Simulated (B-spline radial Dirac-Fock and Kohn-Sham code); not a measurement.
## X-ray scattering factor of Th

System: atomic thorium, [Rn] 5f2 6d2 (an excited configuration).

Input of the calculation (task.json; shells as n, l, electrons):

```json
{"items": [{
  "Z": 90,
  "q": 0,
  "cfg": [[1, 0, 2], [2, 0, 2], [2, 1, 6], [3, 0, 2], [3, 1, 6], [3, 2, 10], [4, 0, 2], [4, 1, 6], [4, 2, 10], [4, 3, 14], [5, 0, 2], [5, 1, 6], [5, 2, 10], [5, 3, 2], [6, 0, 2], [6, 1, 6], [6, 2, 2]],
  "A": 232,
  "rrms": 5.7848,
  "do": ["scatter"],
  "s": [0.0, 0.06, 0.08, 0.1, 0.12, 0.15, 0.19, 0.23, 0.29, 0.36, 0.45, 0.56, 0.7, 0.88, 1.1, 1.37, 1.7, 2.13, 2.65, 3.31, 4.13, 5.16, 6.44],
  "pz": [0, 0.1, 0.14, 0.2, 0.29, 0.41, 0.59, 0.84, 1.2, 1.7, 2.5, 3.5, 5.0, 7.1, 10.0, 15.0, 21.0, 30.0, 42.0, 60.0, 86.0],
  "hv_scatter": [1000, 2000, 5000, 17479.3, 20000, 100000, 500000, 1000000]
}]}
```

Run with: `python xray_run.py task.json out`

Method: Dirac-Fock densities. Computed with a radial B-spline solver. f₀ is the Fourier transform of the spherical electron density, S the Waller-Hartree incoherent function, and s = sin θ/λ.

```tsv
s (Å⁻¹)	f₀	S
0	90.000	0.000
0.06	87.480	3.031
0.08	85.952	4.465
0.1	84.282	5.839
0.12	82.528	7.154
0.15	79.819	9.052
0.19	76.186	11.485
0.23	72.663	13.844
0.29	67.767	17.240
0.36	62.717	20.821
0.45	57.085	24.747
0.56	51.122	29.001
0.7	44.671	34.014
0.88	38.033	39.728
1.1	31.794	45.407
1.37	25.828	50.688
1.7	20.415	55.896
2.13	16.115	61.665
2.65	13.358	67.345
3.31	10.817	72.454
4.13	8.053	76.538
5.16	5.870	79.939
6.44	4.671	82.760
```

f₀ starts at the number of electrons, 90, and has fallen to half at s ≈ 0.69 Å⁻¹. The sum of ⟨r²⟩ over the electrons is 115.1 bohr². It fixes the forward electron scattering factor, f_e(0) = (a₀/3)Σ⟨r²⟩ = 20.307 Å.
